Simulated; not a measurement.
Species: Th III. Configuration: [Rn] 5f1 6d1 (the NIST ground configuration). Calculated with a radial shooting solver on a logarithmic mesh with Libxc functionals: Dirac Kohn-Sham, PBE, spin-unpolarised, spherical densities, point nucleus; open shells fill j = l - 1/2 first.

Radial electron density D(r) = 4 pi r^2 rho(r):

```
   r/bohr * D(r) (the largest magnitude, 173, reaches the edge; | marks zero)
 0.002637 |                    *
  0.00307 |                       *
 0.003574 |                           *
 0.004194 |                               *
 0.004883 |                                   *
 0.005684 |                                      *
  0.00667 |                                        *
 0.007765 |                                          *
 0.009113 |                                           *
  0.01061 |                                          *
  0.01235 |                                         *
  0.01449 |                                       *
  0.01687 |                                      *
  0.01964 |                                      *
  0.02305 |                                       *
  0.02683 |                                           *
  0.03124 |                                                *
  0.03666 |                                                    *
  0.04268 |                                                      *
  0.05008 |                                                     *
   0.0583 |                                                 *
  0.06788 |                                             *
  0.07965 |                                           *
  0.09273 |                                              *
    0.108 |                                                   *
   0.1267 |                                                    *
   0.1475 |                                               *
   0.1731 |                                      *
   0.2015 |                                *
   0.2346 |                                *
   0.2752 |                                    *
   0.3204 |                                    *
    0.373 |                               *
   0.4378 |                      *
   0.5096 |               *
   0.5933 |            *
   0.6962 |          *
   0.8105 |         *
   0.9512 |      *
    1.107 |    *
    1.289 |   *
    1.513 |  *
    1.761 | *
     2.05 | *
    2.406 |*
    2.801 |*
    3.261 *
    3.826 *
    4.455 *
    5.227 *
    6.086 *
    7.085 *
    8.314 *
```

D(r) has 4 maxima, at r = 0.00919, 0.0434, 0.121, 0.303 bohr, and minima at 0.0186, 0.0765, 0.217 bohr, inside which lie 2.05, 10.90, 30.20 electrons.

Run time: the run behind this took 0.21 s of wall time on one thread (processor not recorded).
